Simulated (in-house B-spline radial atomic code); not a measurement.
**RPA and G0W0 on HSE06: Es VII (Es6+)**

Configuration [Rn] 5f7, highest spin, mean-field start HSE06. Computed with a B-spline radial code for spherical atoms: all electrons, scalar-relativistic (spin-free one-electron X2C), finite nucleus, each spin shell either full or empty, empty states to l = 9 with an (l + 1/2)⁻⁴ tail; G0W0 by contour deformation at full frequency.

Without the two-electron picture change, the correlation of inner shells comes somewhat too large for so heavy an element.

Command:
```bash
python run_gw.py task.json out
```
Settings (radii: box in bohr, nucleus in fm):
```
Z                        99
electrons                93
configuration            [Rn] 5f7
hamiltonian              x2c
method                   hse06
lmax                     9
rms_radius               5.85048
spin_polarised           True
box_radius               9.29
intervals                66
```

Run time, properties included: 12 s on 1 thread of Arm Neoverse V1, with other jobs on the host.

Energies (hartree):

```tsv
term	value
mean-field total	-33832.80156
Hartree-Fock functional on these orbitals	-33824.03584
direct second order	-9.7876
second-order exchange	2.4152
SOSEX correction	2.2909
```

Question: What is the RPA correlation energy, and what remains with SOSEX?

Answer: RPA gives -8.7146 hartree (-2.55 eV per electron); RPA + SOSEX gives -6.4237, and the second-order doubles -7.3724 hartree (no singles). SOSEX takes back 26 % of the RPA value.

Quasi-particle levels (eV):

| level | occupied | mean field | Σx - vxc | Σc | QP weight | G0W0 |
| --- | --- | --- | --- | --- | --- | --- |
| 5f up | yes | -91.07 | -8.12 | ? | ? | ? |
| 6p down | yes | -97.81 | -4.99 | -1.33 | 0.945 | -104.13 |
| 5f down | no | -80.35 | 12.42 | -6.29 | 0.943 | -74.22 |

G0W0 = mean field + (Σx - vxc) + Σc, with Σc (partial-wave tail included) taken at the quasi-particle energy. Only the outer levels were computed. Levels of low weight are left out.

Question: Where does G0W0 put 5f up?

Answer: At -98.44 eV, with Σc = 0.75 eV and a quasi-particle weight of 0.939. The tabulated removal energy is 97 ± 2 eV (NIST, tabulated theory); the calculation leaves out spin-orbit coupling, Breit and QED terms, and what these don't explain is the method's own error.
